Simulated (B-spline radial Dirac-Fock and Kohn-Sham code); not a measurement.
Level of theory: Dirac-Fock energy differences between relaxed states, corrected for Breit and QED terms; a radial finite-basis atomic code. Free neutral atoms.

Question: Order these X-ray lines by photon energy, lowest first.
A. Cs Lℓ
B. Np Mβ
C. Zr Lα1
D. Cs Lη
E. Cm Mα1
F. I Lα2

Answer: C (2044.0 eV), B (3436.5 eV), E (3537.7 eV), A (3792.3 eV), F (3927.0 eV), D (4140.1 eV).

Values without a named source are computed, but for edge energies of neutral atoms, which are taken from tables.
